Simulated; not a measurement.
Reactions of CH₅B₂N (`BBC=N`).

Calculated with an electronic-structure code (gas phase, PBE0-D4/def2-TZVP geometries, no zero-point term in ΔE). CCSD(T)/CBS adds triple-zeta CCSD(T) − MP2 to the extrapolated MP2 energy (def2 sets, frozen cores). This one scheme is used for every species, atoms too. Functionals use def2-TZVPP. B3LYP here is the variant with VWN-RPA as its local correlation; programs differ in this. No spin–orbit coupling; open shells (•) take unrestricted orbitals. Spin–orbit coupling would lower the free atoms: a little for B, C. For Br outer-core shells are correlated without core-valence functions, so the limit isn't a true one: a few kJ/mol of doubt a bond, and 10 to 20 or more in all where bonds break to atoms. Scalar relativity is left out up to krypton. One conformer a species, not always the lowest.

| reaction | PBE0-D4 (kcal/mol) | B3LYP-D4 (kcal/mol) |
| --- | --- | --- |
| `BBC=N` + CH₃SH → `CSC=N` + `BB` | -1.3 | -1.1 |
| `BBC=N` + `C[SiH](O)F` → `BBO[SiH](C)F` + `C=N` | -26.1 | -27.9 |
| `BBC=N` + `C[SiH](F)O[SiH2]O` → `BBO[SiH](C)F` + `N=C[SiH2]O` | 3.2 | 4.0 |
| `BBC=N` + HBr → `BBBr` + `C=N` | -19.5 | -19.2 |
| `BBC=N` + `N=C(O)[SiH3]` → `BBC(=N)O` + `N=C[SiH3]` | 4.1 | 3.7 |
| `BBC=N` + `COCCCl` → `BBCOC` + `N=CCCl` | -3.3 | -2.5 |
| `BBC=N` → 2 B• + C• + 5 H• + N• | 785.9 | 787.6 |
| `BBC=N` + `[NH2][Al]1[SiH2][S]1` → `[BH2][Al]1[SiH2][S]1` + `N=CBN` | -13.6 | -12.5 |
| `BBC=N` + `COC` → `COCBC=N` + BH₃ | 0.5 | -0.6 |
| `BBC=N` + `CCF` → `N=CBCCF` + BH₃ | 1.2 | 0.4 |

Q: Give the CCSD(T)/CBS values in the same order. (Best estimate.)

A: Computed: -0.3, -28.5, 3.0, -21.4, 3.7, -2.2, 772.5, -13.3, -2.6, -2.0 kcal/mol.

Largest T1 diagnostic: 0.016, for `[BH2][Al]1[SiH2][S]1`.

Wall-clock times of runs on species here (2 to 14 atoms): PBE0-D4/def2-TZVPP single point (25 runs), 0.35 to 4.2 s each on 2 to 4 threads, plus one NVIDIA H100 GPU for one of the runs; PBE0-D4/def2-TZVP vibrational analysis (21 runs), 3.5 s to 5.5 min each on 2 to 4 threads. They ran on various AMD EPYC, Arm Neoverse and Intel Xeon processors (where recorded). Some hosts and some GPUs were shared, and the program was a development build.
